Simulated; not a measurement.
`[CH3][InH]/[CH]=C\F` and `C=C/C=C\F` differ in one atom or group.

PBE0-D4/def2-TZVP geometries, multiplicity 1. Each molecule was computed in one conformer, which needn't be the lowest.

Elements past krypton have def2 core potentials.

```
                                          property  `[CH3][InH]/[CH]=C\F`
size of the dipole moment (ωB97M-V/def2-TZVPP) / D                   0.67
  size of the dipole moment (B3LYP/def2-TZVPP) / D                   0.66
           HOMO–LUMO gap (ωB97M-V/def2-TZVPP) / eV                   9.69
             HOMO energy (ωB97M-V/def2-TZVPP) / eV                  -9.73
                 LUMO energy (PBE/def2-TZVPP) / eV                  -2.30
                 HOMO energy (PBE/def2-TZVPP) / eV                  -6.39
```

(1) Give the same properties after the change, and the shifts. (Best estimate.)

## Answers

(1) The calculation gave: 
```json
{"property": "size of the dipole moment (ωB97M-V/def2-TZVPP) / D", "`C=C/C=C\\F`": "1.22", "shift": "0.55"}
{"property": "size of the dipole moment (B3LYP/def2-TZVPP) / D", "`C=C/C=C\\F`": "1.23", "shift": "0.57"}
{"property": "HOMO–LUMO gap (ωB97M-V/def2-TZVPP) / eV", "`C=C/C=C\\F`": "10.08", "shift": "0.39"}
{"property": "HOMO energy (ωB97M-V/def2-TZVPP) / eV", "`C=C/C=C\\F`": "-8.86", "shift": "0.87"}
{"property": "LUMO energy (PBE/def2-TZVPP) / eV", "`C=C/C=C\\F`": "-1.79", "shift": "0.51"}
{"property": "HOMO energy (PBE/def2-TZVPP) / eV", "`C=C/C=C\\F`": "-5.72", "shift": "0.67"}
```

With PBE0 the HOMO rises by 0.79 eV and the LUMO rises by 0.69 eV, so the gap narrows by about 0.10 eV. PBE moves the HOMO by 0.67 eV and ωB97M-V by 0.87 eV. Dipoles are sizes alone; their direction can turn.

B3LYP here is the variant with VWN-RPA as its local correlation; programs differ in this.

Positive LUMOs are unbound, so they and the gaps depend on the basis.

Wall times of runs on species here (10 to 11 atoms): PBE0-D4/def2-TZVPP single point (2 runs), 2.8 to 4.2 s each on 2 to 4 threads; B97M-V/def2-TZVPP single point, 12 s on 4 threads; wB97M-V/def2-TZVPP single point (2 runs), 11 to 14 s each on 2 to 4 threads; PBE0-D4/def2-TZVP relaxation (2 runs), 23 s to 2.5 min each on 2 to 4 threads; PBE0-D4/def2-TZVP vibrational analysis, 3.4 min on 4 threads. The processor was Arm Neoverse V1 (where recorded). Some hosts were shared, and the program was a development build.
